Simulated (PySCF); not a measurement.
**Electron correlation in Lr⁷⁷⁺ (lawrencium, charge +77)**

[Ar] 3d8, high-spin 3F determinant. All numbers are calculated (PySCF 2.14, scalar relativity by spin-free X2C-1e, in an even-tempered Gaussian basis (16 s from 27 bohr⁻², ratio 2.5; 13 p from 36 bohr⁻², ratio 2.5; 7 d from 36 bohr⁻², ratio 2.5; 4 f from 140 bohr⁻², ratio 2.7; 3 g from 200 bohr⁻², ratio 2.7)). Frozen: [Ne]; 16 electrons correlated; the 23 highest virtual orbitals of each spin left out.

```tsv
level	correlation energy (mhartree)
CCSD	-678.35
(T)	-0.20
CCSD(T)	-678.55
```

Diagnostics: T1 = 5.9e-05, D1 = 0.0001, largest double amplitude 0.003.

Q: Is a single reference adequate?

A: Yes, within this model without spin-orbit coupling: T1 lies below 0.03 and no double amplitude reaches 0.07.

At this charge the one-electron X2C treatment keeps the bare 1/r₁₂, with no two-electron picture change or Breit term. The effect here is smaller than on the frozen 1s shell; and a scalar Hamiltonian misses the large spin-orbit splitting of the p shells, which matters for ns² → np² pairs.

Spin-orbit coupling is strong in this species, so the high-spin LS determinant is a model state.

The PySCF run behind this took 2 min of wall time on one thread of Intel Xeon 6975P-C. The host was shared with other jobs. Work shared with other runs, such as the integrals, isn't counted.
